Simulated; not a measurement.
`C=[CH][Al]([F])[F]` + CH₃SH → `C[S][Al]([F])[F]` + ethylene at 500 K and 1 bar (ligand exchange at the Al–C bond).

Computed with an electronic-structure code on PBE0-D4/def2-TZVP structures; ΔE is electronic, products minus reactants. CBS: MP2 limit from def2 TZ/QZ plus the TZ coupled-cluster correction, frozen cores. This one scheme is used for every species. One conformer a species, not always the lowest.

```tsv
species	CCSD(T)/CBS energy (Eh)	H − E (kJ/mol)	S (J/(mol·K))
`C=[CH][Al]([F])[F]`	-519.65388	164.6	387.7
CH₃SH	-438.22835	145.1	283.7
`C[S][Al]([F])[F]`	-879.43566	161.0	418.0
`C=C`	-78.48111	155.1	245.3
```

H − E and S are ideal-gas, rigid-rotor, harmonic terms from PBE0-D4/def2-TZVP, for one conformer and one mirror image of each species. 1 Eh = 2625.50 kJ/mol, R = 8.31446 J/(mol·K).

Task: By hand: ΔE, ΔH, ΔS and ΔG.

Result: ΔE = (-879.43566) + (-78.48111) − (-519.65388) − (-438.22835) = -0.03454 Eh = -90.7 kJ/mol. Δ(H − E) = 161.0 + 155.1 − 164.6 − 145.1 = 6.4, so ΔH = -84.3 kJ/mol. ΔS = 418.0 + 245.3 − 387.7 − 283.7 = -8.1 J/(mol·K). ΔG = -84.3 − 500 × (-8.1)/1000 = -80.2 kJ/mol.

Task: By hand: the equilibrium constant, and the temperature at which ΔG would vanish if ΔH and ΔS stayed fixed.

Result: log₁₀ K = −ΔG/(RT ln 10) = 8.4. ΔG = 0 at ΔH/ΔS = 10407 K, far beyond where these terms or the molecules hold.

The number of gas molecules stays the same, so ΔS is small and ΔH decides. A doubt of 5 kJ/mol in ΔE shifts log₁₀ K by 0.5 here. Other conformers and mirror images would add mixing entropy, several J/(mol·K) or more a flexible species. Modes under 60 cm⁻¹, often nearly free rotors, make the harmonic entropy too high. These are equilibria of isolated gas molecules and say nothing of rates. Largest T1 diagnostic: 0.013 (customary marks: 0.02 for closed shells, 0.045 for open ones).

Wall times of runs on species here (6 to 8 atoms): PBE0-D4/def2-TZVP relaxation (4 runs), 2.7 to 71 s each; PBE0-D4/def2-TZVP vibrational analysis (4 runs), 7.5 s to 4.4 min each. They ran on 2 to 4 threads of AMD EPYC 7R13 or Intel Xeon 6975P-C (where recorded). Some hosts were shared, and the program was a development build.
